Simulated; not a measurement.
C2H8N2Si can be A, `C/N=C/N[SiH3]`, or B, `CN(C)[Si]N`.

Isolated molecules relaxed with PBE0-D4/def2-TZVP; ΔE leaves out vibrations. CCSD(T)/CBS is the MP2 limit (def2-TZVPP, def2-QZVPP) plus CCSD(T) − MP2 in def2-TZVPP, frozen cores. Functionals use def2-TZVPP. B3LYP here is the variant with VWN-RPA as its local correlation; programs differ in this. One conformer a species, not always the lowest.

Q: Which isomer does CCSD(T)/CBS put lower? Give the gap. (An estimate is asked.)

A: The calculation gave: B, by 54.8 kJ/mol.

Q: Give E(B) − E(A) in kJ/mol with CCSD/def2-TZVPP, HF/def2-TZVPP, CCSD(T)/def2-TZVPP, r2SCAN-D4, B2PLYP, B3LYP-D4, B3LYP. (Estimate.)

A: The calculation gave: CCSD/def2-TZVPP -52.2, HF/def2-TZVPP -23.0, CCSD(T)/def2-TZVPP -51.7, r2SCAN-D4 -40.1, B2PLYP -45.0, B3LYP-D4 -47.4, B3LYP -42.4. None reverses the order clearly.

Largest T1 diagnostic: 0.013.

The D4 term adds −4.9 kJ/mol with B3LYP and −2.4 kJ/mol with PBE0; it sums over pairs of atoms, weighted by their polarisabilities, and B3LYP, whose exchange is more repulsive, gets the larger term. In def2-TZVPP, CCSD(T) changes the Hartree–Fock value by −28.7 kJ/mol (the triples alone add +0.5 kJ/mol) and MP2 changes it by −28.2 kJ/mol.

Wall-clock times of runs on species here (13 atoms): PBE0-D4/def2-TZVPP single point (2 runs), 3.2 to 4 s each; r2SCAN-D4/def2-TZVPP single point (2 runs), 5.5 to 6 s each; PBE0-D4/def2-TZVP relaxation (2 runs), 37 to 41 s each; CCSD(T)/def2-TZVPP single point (2 runs), 3.7 to 4.5 min each. They ran on 4 threads of Arm Neoverse V1. The hosts were shared, and the program was a development build.
